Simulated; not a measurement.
Am+, 94 electrons, occupied as [Rn] 5f7 7s0.75 6f0.25 (fractional occupations, a model configuration). All-electron calculation, scalar-relativistic Kohn-Sham, exchange-only r2SCAN, spin-polarised, spherical densities, finite nucleus; open shells are filled with parallel spins first (spin-orbit coupling, left out, can overturn this in heavy ions); meta-GGA in the generalised Kohn-Sham scheme; Fermi nuclear charge, rms radius 5.9048 fm. Program: a radial shooting solver on a logarithmic mesh with Libxc functionals.

Unscreened Slater integrals over Kohn-Sham orbitals (eV). They are taken over the spin-up orbitals.

\begin{tabular}{lr}
integral & value \\ \hline
F0(6f,6f) & 2.0304 \\
F2(6f,6f) & 1.1177 \\
F4(6f,6f) & 0.74237 \\
F6(6f,6f) & 0.54770 \\
F0(6f,7s) & 2.5440 \\
G3(6f,7s) & 0.12235 \\
F0(6f,5f) & 2.5703 \\
F2(6f,5f) & 0.088802 \\
F4(6f,5f) & 0.018315 \\
F6(6f,5f) & 0.0097553 \\
G0(6f,5f) & 0.015528 \\
G2(6f,5f) & 0.014191 \\
G4(6f,5f) & 0.010178 \\
G6(6f,5f) & 0.0076820 \\
F0(6f,6p) & 2.5649 \\
F2(6f,6p) & 0.12579 \\
G2(6f,6p) & 0.0052745 \\
G4(6f,6p) & 0.0047310 \\
F0(7s,7s) & 6.5759 \\
F0(7s,5f) & 8.2614 \\
G3(7s,5f) & 0.53308 \\
F0(7s,6p) & 8.0505 \\
G1(7s,6p) & 0.77542 \\
F0(5f,5f) & 19.023 \\
F2(5f,5f) & 9.2571 \\
F4(5f,5f) & 5.9790 \\
F6(5f,5f) & 4.3663 \\
F0(5f,6p) & 15.739 \\
F2(5f,6p) & 7.0812 \\
G2(5f,6p) & 4.9281 \\
G4(5f,6p) & 3.5809 \\
F0(6p,6p) & 14.209 \\
F2(6p,6p) & 7.7414 \\
\end{tabular}

Derived for the open shells (J is the average intra-shell exchange parameter used in DFT+U). 5f: F4/F2 = 0.646, F6/F2 = 0.472, J = (286 F2 + 195 F4 + 250 F6)/6435 = 0.7622 eV. 6f: F4/F2 = 0.664, F6/F2 = 0.490, J = (286 F2 + 195 F4 + 250 F6)/6435 = 0.09345 eV.

Timing: the calculation behind this took 4.4 s of wall time on one thread (processor not recorded).
